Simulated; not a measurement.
All-electron atom: Fr LXXXIV in [He] 2s2. Calculated with a radial shooting solver on a logarithmic mesh with Libxc functionals: Dirac Kohn-Sham, relativistic LDA (MacDonald-Vosko exchange, VWN5 correlation), spin-unpolarised, spherical densities, finite nucleus; Fermi nuclear charge, rms radius 5.6951 fm.

Unscreened Slater integrals over Kohn-Sham orbitals (eV). Large and small components are both included.

integral          value
F0(2s1/2,2s1/2)  416.59
F0(2s1/2,1s1/2)  608.68
G0(2s1/2,1s1/2)  79.972
F0(1s1/2,1s1/2)  1756.4

Time and hardware: the calculation behind this took 0.02 s of wall time on one thread (processor not recorded).
